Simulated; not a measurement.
Complexes of W with 0 d electrons: PBE0-D4/def2-TZVP single points on relaxed structures, gas phase. Core potentials for W, no spin–orbit coupling. Names give formal oxidation states. The structures are stationary points that may keep the symmetry of their start. Remarks come from the PBE and PBE0 runs and from stability tests at other levels; not every state was tested. HOMO above LUMO (over both spins in singlets and doublets, within one spin in higher multiplets; at PBE or PBE0), or a gap under 0.15 eV within one spin, warns that the state may not be the lowest or that an electron is smeared out.

```
             species  atoms    state          geometry  HOMO (eV)  LUMO (eV)  gap (eV)  vertical IE (eV)  vertical triplet (eV)  point group (within 0.1 Å)                                                                                                            remarks
     WSMe4 (C4H12SW)     18  singlet  PBE0-D4/def2-SVP      -7.26      -3.17      4.09              8.91                   2.11                         C4v  gap within one spin near zero at PBE or PBE0 (+1 doublet), gap within one spin near zero at PBE or PBE0 (triplet)
WN(NMe2)3 (C6H18N4W)     29  singlet   PBE-D4/def2-SVP      -5.96      -0.23      5.73              7.35                   3.93                         C3v                                                                                      restricted SCF unstable in HF
    WN(NH2)3 (WN4H6)     11  singlet  PBE0-D4/def2-SVP      -7.03      -0.14      6.89              8.86                   4.91                         C3v                                                             gap within one spin near zero at PBE or PBE0 (triplet)
W(NH)2(NH2)2 (WN4H6)     11  singlet   PBE-D4/def2-SVP      -6.63      -0.34      6.29              8.47                   4.13                         C2v                                                                                                                  –
                 WF6      7  singlet   PBE-D4/def2-SVP     -12.79      -4.94      7.85             15.05                   5.45                          Oh  gap within one spin near zero at PBE or PBE0 (+1 doublet), gap within one spin near zero at PBE or PBE0 (triplet)
 W(CH)(OH)3 (CH4O3W)      9  singlet  PBE0-D4/def2-SVP      -6.97      -0.45      6.52              9.09                   3.76                         C3v                                                                                      restricted SCF unstable in HF
```

Estimate the rows for WOF4 (singlet, PBE0-D4/def2-SVP geometry); W(NH)Cl4 (WNCl4H) (singlet, PBE-D4/def2-SVP geometry); W(CH)(NH2)3 (CH7N3W) (singlet, PBE0-D4/def2-SVP geometry).


| species | atoms | state | geometry | HOMO (eV) | LUMO (eV) | gap (eV) | vertical IE (eV) | vertical triplet (eV) | point group (within 0.1 Å) | remarks |
| --- | --- | --- | --- | --- | --- | --- | --- | --- | --- | --- |
| WOF4 | 6 | singlet | PBE0-D4/def2-SVP | -11.72 | -4.11 | 7.62 | 13.90 | 5.23 | C4v | gap within one spin near zero at PBE or PBE0 (+1 doublet), gap within one spin near zero at PBE or PBE0 (triplet) |
| W(NH)Cl4 (WNCl4H) | 7 | singlet | PBE-D4/def2-SVP | -8.60 | -4.57 | 4.03 | 10.43 | 2.22 | C4v | restricted SCF unstable in HF |
| W(CH)(NH2)3 (CH7N3W) | 12 | singlet | PBE0-D4/def2-SVP | -6.44 | -0.15 | 6.29 | 8.38 | 3.85 | C3v | restricted SCF unstable in HF, gap within one spin near zero at PBE or PBE0 (+1 doublet), HOMO above LUMO (+1 doublet) |

The gap (eV) runs from 4.03 (W(NH)Cl4) to 7.85 (WF6). The vertical IE (eV) runs from 7.35 (WN(NMe2)3) to 15.05 (WF6). The vertical triplet (eV) runs from 2.11 (WSMe4) to 5.45 (WF6).

Wall-clock times, where recorded: PBE-D4/def2-SVP relaxation (4 runs, 7 to 29 atoms), 2.6 to 52 s each on 2 to 4 threads, plus one NVIDIA H100 GPU for one of the runs; PBE0-D4/def2-SVP relaxation (5 runs, 6 to 18 atoms), 6 to 19 s each on 4 threads; PBE0-D4/def2-TZVP single point (28 runs, 6 to 29 atoms), 1.7 to 44 s each on 2 to 4 threads, plus one NVIDIA H100 GPU for 4 of the runs. They ran on 2 to 4 threads of various AMD EPYC, Arm Neoverse and Intel Xeon processors, plus one NVIDIA H100 GPU for 5 of the runs. Launch command of the longest: `dft run in.yaml --threads 2 --pin off --events-out ev --progress --plain --max-ram 20480MiB --backend cuda --devices 0, --max-vram 18GiB`. Each time covers all that its run computed. The hosts and some GPUs were shared with other jobs. The program was a development build.
